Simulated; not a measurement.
**Redistribution: CBrF3 + C3H6S → CHF3S + C3H5Br**

Species: CBrF3 (bromofluoroform) `FC(F)(F)Br`, singlet; C3H6S (allyl mercaptan) `C=CCS`, singlet; CHF3S (trifluoromethanethiol) `FC(F)(F)S`, singlet; C3H5Br (allyl bromide) `C=CCBr`, singlet. The partners trade Br for SH; both sit on C, so the bond types are kept.

Shapes, held fixed at every level: PBE0-D4/def2-TZVP. Flexible molecules stand in one conformer, not always the lowest. Programs: an electronic-structure code. The zero-point and thermal change to 298 K, harmonic and unscaled (PBE0-D4/def2-TZVP), is +0.5 kJ/mol.

```csv
level,kind,ΔH(298 K) (kJ/mol),less CCSD(T)/def2-TZVPP
SPW92/def2-TZVPP,LDA,-11.2,+5.9
r2SCAN-D4/def2-TZVPP,meta-GGA,-14.4,+2.7
B3LYP-D4/def2-TZVPP,global hybrid,-16.3,+0.8
BHLYP-D4/def2-TZVPP,global hybrid,-18.6,-1.5
B2PLYP/def2-TZVPP,double hybrid,-17.4,-0.3
MP2/def2-SVP,perturbation theory,-15.5,+1.6
CCSD/def2-SVP,coupled cluster or CI,-17.1,0.0
CCSD(T)/def2-TZVPP,coupled cluster or CI,-17.1,0.0
```

The highest level, CCSD(T)/def2-TZVPP, gives ΔH(298 K) = -17.1 kJ/mol; the levels span -18.6 to -11.2. The column of differences is taken from that level and isn't an error. No measured value is set beside it here. Relativity is left out for Br. Outer-core shells of Br are correlated in most correlated rows, in sets that cover them unevenly.

Timing: 32 timed runs behind this (inputs of 5 to 10 atoms) took 0.65 to 87 s of wall time each (median 2.4 s), on 2 to 4 threads of Arm Neoverse V2 or Intel Xeon Platinum 8488C (where recorded). Among them: BHLYP-D4/def2-TZVPP single point (4 runs), 1.4 to 1.8 s each; PBE0-D4/def2-TZVP vibrational analysis (4 runs), 26 to 87 s each. This isn't a like-for-like benchmark. Some hosts were shared, and the program was a development build.
